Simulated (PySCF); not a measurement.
One of the candidates below gave these computed data.

All candidates are C5H10Cl2OSi2.

* 13C NMR: chemical shifts (computed TMS as zero) by class: 95.8 (1 C), 83.3 (1 C), 52.2 (1 C), 37.6 (1 C), 5.3 (1 C) ppm [GIAO PBE0/pcSseg-1]
* NMR, other nuclei: isotropic shieldings of nuclei other than C and H, by class: 292 (1 O), 353 (1 Si), 415 (1 Si), 757 (1 Cl), 894 (1 Cl) ppm [GIAO PBE0/pcSseg-1]
* Rotational structure: rotational constants A, B, C: 1.259, 0.335, 0.281 GHz [GFN2-xTB]
* 1H NMR: chemical shifts (computed TMS as zero) by class: 5.70 (1 H), 4.34 (1 H), 4.09 (1 H), 4.06 (1 H), 3.92 (3 H), 2.11 (3 H) ppm [GIAO PBE0/pcSseg-1]
* Dipole: 2.63 D [PBE0/pcSseg-1]

Electronic properties: PySCF, gas phase, density fitting. Levels stand in brackets. The structure is a single GFN2-xTB conformer in the gas phase; no vibrational or solvent corrections. Each NMR value is the plain mean over a class of atoms that symmetry, rotation or inversion makes alike.

Question: Which candidate is it?
A. `C#C[C@@H](Cl)[SiH2][Si@H](CCl)OC`
B. `CC#C[C@@H](Cl)[SiH2][Si@H](Cl)OC`
C. `C=C[Si@@H](C(=C)O[SiH3])C(Cl)Cl`
D. `C#C[C@@H](Cl)[Si@@H](OC)[SiH2]CCl`
E. `OCCC1=C(C(Cl)Cl)[SiH2][SiH2]1`

Answer: B. It is `CC#C[C@@H](Cl)[SiH2][Si@H](Cl)OC`. Numbering: `[CH3:1][C:2]#[C:3][C@@H:4]([Cl:5])[SiH2:6][Si@H:7]([Cl:8])[O:9][CH3:10]`. Its formula, C5H10Cl2OSi2, gives 2 degrees of unsaturation: 0 rings and 2 π bonds in the structure found. 5 carbons fall into 5 classes; from least to most shielded: alkyne carbon [C2] (95.8 ppm), alkyne carbon [C3] (83.3 ppm), methoxy carbon [C10] (52.2 ppm), sp3 C–Cl carbon [C4] (37.6 ppm), propargylic carbon [C1] (5.3 ppm). Hydrogen classes from least to most shielded: 1 H on a chlorine-bound silicon, Si7 (5.70 ppm), 1 H on an SiH2 silicon, Si6 (4.34 ppm), 1 H on an sp3 C–Cl carbon, C4 (4.09 ppm), 1 H on an SiH2 silicon, Si6 (4.06 ppm), 3 H on a methoxy carbon, C10 (3.92 ppm), 3 H on a propargylic carbon, C1 (2.11 ppm). The other shieldings belong to: 292 ppm, silyl ether oxygen [O9]; 353 ppm, chlorine-bound silicon [Si7]; 415 ppm, SiH2 silicon [Si6]; 757 ppm, alkyl chlorine [Cl5]; 894 ppm, silicon-bound chlorine [Cl8]. The optimised geometry has point group C1 and is an asymmetric top.

The others, at the same levels:
- `C#C[C@@H](Cl)[Si@@H](OC)[SiH2]CCl` fails: its computed 13C shifts are 87.4 (1 C), 86.6 (1 C), 57.1 (1 C), 43.9 (1 C), 30.0 (1 C) ppm, 1H shifts are 5.29 (1 H), 4.05 (3 H), 3.97 (1 H), 3.94 (1 H), 3.65 (1 H), 3.44 (1 H), 3.21 (1 H), 2.43 (1 H) ppm and rotational constant A is 1.188 GHz (against 1.259 GHz).
- `C#C[C@@H](Cl)[SiH2][Si@H](CCl)OC` fails: its computed 13C shifts are 87.1 (1 C), 86.3 (1 C), 56.5 (1 C), 40.2 (1 C), 37.1 (1 C) ppm, 1H shifts are 5.66 (1 H), 4.25 (1 H), 4.12 (1 H), 4.12 (1 H), 4.03 (3 H), 3.36 (1 H), 3.30 (1 H), 2.31 (1 H) ppm and rotational constant A is 0.961 GHz (against 1.259 GHz).
- `OCCC1=C(C(Cl)Cl)[SiH2][SiH2]1` fails: its computed 13C shifts are 183.4 (1 C), 164.7 (1 C), 81.3 (1 C), 64.9 (1 C), 37.9 (1 C) ppm, 1H shifts are 6.25 (1 H), 4.81 (2 H), 4.75 (2 H), 4.13 (2 H), 3.18 (2 H), 0.78 (1 H) ppm and rotational constant A is 0.894 GHz (against 1.259 GHz).
- `C=C[Si@@H](C(=C)O[SiH3])C(Cl)Cl` fails: its computed 13C shifts are 167.8 (1 C), 148.2 (1 C), 137.0 (1 C), 110.4 (1 C), 71.9 (1 C) ppm, 1H shifts are 6.81 (1 H), 6.74 (1 H), 6.28 (1 H), 5.90 (1 H), 5.12 (1 H), 5.03 (1 H), 4.97 (3 H), 4.78 (1 H) ppm and rotational constant A is 0.879 GHz (against 1.259 GHz).

Each candidate is one conformer, not necessarily the lowest. The conformers computed, where there is a choice (atom-mapped SMILES and torsion angles):
- `[CH3:1][C:2]#[C:3][C@@H:4]([Cl:5])[SiH2:6][Si@H:7]([Cl:8])[O:9][CH3:10]`: C3–C4–Si6–Si7 178°, C4–Si6–Si7–Cl8 -171°, Si6–Si7–O9–C10 47°
- `[CH:1]#[C:2][C@@H:3]([Cl:4])[Si@@H:5]([O:6][CH3:7])[SiH2:8][CH2:9][Cl:10]`: C2–C3–Si5–O6 -51°, C3–Si5–O6–C7 -52°, C3–Si5–Si8–C9 -65°, Si5–Si8–C9–Cl10 176°
- `[CH:1]#[C:2][C@@H:3]([Cl:4])[SiH2:5][Si@H:6]([CH2:7][Cl:8])[O:9][CH3:10]`: C2–C3–Si5–Si6 -56°, C3–Si5–Si6–C7 -58°, Si5–Si6–C7–Cl8 -175°, Si5–Si6–O9–C10 180°
- `[OH:1][CH2:2][CH2:3][C:4]1=[C:5]([CH:6]([Cl:7])[Cl:8])[SiH2:9][SiH2:10]1`: O1–C2–C3–C4 -55°, C2–C3–C4–C5 -153°, C4–C5–C6–Cl7 65°, H–O1–C2–C3 173°
- `[CH2:1]=[CH:2][Si@@H:3]([C:4](=[CH2:5])[O:6][SiH3:7])[CH:8]([Cl:9])[Cl:10]`: C1–C2–Si3–C4 80°, C2–Si3–C4–C5 -13°, Si3–C4–O6–Si7 -175°, C2–Si3–C8–Cl9 -58°

Cost: 5 timed runs behind this (PBE0/pcSseg-1 NMR shielding; inputs of 20 atoms) took 56 s to 2.1 min of wall time each (median 2 min), on one thread of various Arm Neoverse processors. The hosts were shared with other jobs, which can slow a run.
